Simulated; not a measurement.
Input (CCSD(T)/aug-cc-pVQZ):

Input:
```yaml
crystal:
  periodic: [false, false, false]
  atoms:
    - {symbol: Br, position_ang: [-0.00000000, -0.00000000, -0.03957855]}
    - {symbol: H, position_ang: [0.00000000, 0.00000000, 1.38524928]}
basis:
  gaussian:
    orbitals: aug-cc-pVQZ
magnetization: {spin_polarized: true, initial_magnetization: 2}
correlation: {method: ccsd_t, electrons: outside_noble_gas}
```

Output:

```
WARN dft: RAYON_NUM_THREADS=1 ignored (pool sized by the plan → 1); use --threads N
Functional definition: HF
integrals: 0.46 GiB planned
841 factors; integrals over basis functions are off by at most 1.3e-3 eV
mean field: 0.44 GiB planned
mean field evaluation 1: about -70009.8193 eV, gradient 8.7e0 eV
mean field evaluation 2: about -70009.8210 eV, gradient 8.7e0 eV
mean field evaluation 4: about -70010.5310 eV, gradient 1.7e0 eV
mean field evaluation 8: about -70010.5756 eV, gradient 1.5e-1 eV
mean field evaluation 16: about -70010.4483 eV, gradient 4.0e0 eV
mean field evaluation 32: about -70010.5773 eV, gradient 2.7e-6 eV
mean field evaluation 64: about -70008.6036 eV, gradient 1.9e-2 eV
mean field evaluation 96: about -70007.8087 eV, gradient 9.4e-2 eV
mean field evaluation 128: about -70007.8486 eV, gradient 3.6e-3 eV
mean field -70010.57731103 eV, -2572.8412613068 hartree, gradient 2.7e-6 eV, S^2 2.014269; 4 other end points of the search recorded, 0 dependent functions left out
determinant -70010.57731103 eV, -2572.8412613068 hartree, with singles and doubles -70015.83723880 eV, -2573.0345600867 hartree
determinant -70008.60369672 eV, -2572.7687323187 hartree, with singles and doubles -70013.78975729 eV, -2572.9593165291 hartree
determinant -70007.80954739 eV, -2572.7395478691 hartree, with singles and doubles -70012.77954923 eV, -2572.9221920679 hartree
14 core orbitals not correlated
reference -70010.57731103 eV, -2572.8412613068 hartree; 5, 3 occupied and 120, 122 virtual orbitals, 841 factors
second order -4.62345205 eV of doubles, -0.00000000 eV of singles
coupled cluster: 0.91 GiB planned
cycle   1  -5.16194240 eV  change   -5.2e-1 eV  update   1.9e-2
cycle   2  -5.17464490 eV  change   -1.3e-2 eV  update   5.6e-3
cycle   3  -5.17520622 eV  change   -5.6e-4 eV  update   2.9e-3
cycle   4  -5.17555673 eV  change   -3.5e-4 eV  update   1.3e-3
cycle   5  -5.17551486 eV  change    4.2e-5 eV  update   4.1e-4
cycle   6  -5.17551235 eV  change    2.5e-6 eV  update   1.5e-4
cycle   7  -5.17551255 eV  change   -2.0e-7 eV  update   5.8e-5
cycle   8  -5.17550570 eV  change    6.8e-6 eV  update   2.6e-5
cycle   9  -5.17550391 eV  change    1.8e-6 eV  update   1.5e-5
cycle  10  -5.17550488 eV  change   -9.7e-7 eV  update   7.1e-6
perturbative correction -0.19045124 eV, -0.0069989541 hartree
Total energy: -70015.94326715 eV, -2573.0384565570 hartree
```
